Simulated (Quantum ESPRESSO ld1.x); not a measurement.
Cf3+, configuration [Rn] 5f8 7s1 (not the ground configuration). Method: Dirac Kohn-Sham, PBEsol, spin-unpolarised, spherical densities, point nucleus; open shells fill j = l - 1/2 first; computed with ld1.x of Quantum ESPRESSO 7.5.

Unscreened Slater integrals over Kohn-Sham orbitals (eV). Large and small components are both included.

integral,value
"F0(7s1/2,7s1/2)",8.3959
"F0(7s1/2,5f7/2)",10.508
"G3(7s1/2,5f7/2)",0.68968
"F0(7s1/2,5f5/2)",10.535
"G3(7s1/2,5f5/2)",0.66116
"F0(7s1/2,6p3/2)",9.9853
"G1(7s1/2,6p3/2)",1.3903
"F0(7s1/2,6p1/2)",10.212
"G1(7s1/2,6p1/2)",0.80916
"F0(5f7/2,5f7/2)",22.362
"F2(5f7/2,5f7/2)",11.155
"F4(5f7/2,5f7/2)",7.2977
"F6(5f7/2,5f7/2)",5.3630
"F0(5f7/2,5f5/2)",22.634
"F2(5f7/2,5f5/2)",11.293
"F4(5f7/2,5f5/2)",7.3916
"G2(5f7/2,5f5/2)",11.276
"G4(5f7/2,5f5/2)",7.3823
"G6(5f7/2,5f5/2)",5.4270
"F0(5f7/2,6p3/2)",17.183
"F2(5f7/2,6p3/2)",7.4087
"G2(5f7/2,6p3/2)",4.5333
"G4(5f7/2,6p3/2)",3.4091
"F0(5f7/2,6p1/2)",19.116
"G4(5f7/2,6p1/2)",4.7259
"F0(5f5/2,5f5/2)",22.917
"F2(5f5/2,5f5/2)",11.445
"F4(5f5/2,5f5/2)",7.4966
"F0(5f5/2,6p3/2)",17.290
"F2(5f5/2,6p3/2)",7.3328
"G2(5f5/2,6p3/2)",4.3363
"G4(5f5/2,6p3/2)",3.2842
"F0(5f5/2,6p1/2)",19.267
"G2(5f5/2,6p1/2)",6.2910
"F0(6p3/2,6p3/2)",15.032
"F2(6p3/2,6p3/2)",8.2566
"F0(6p3/2,6p1/2)",16.051
"G2(6p3/2,6p1/2)",8.1338
"F0(6p1/2,6p1/2)",17.430

Timing: the run behind this took 1.6 s of wall time on one thread (processor not recorded).
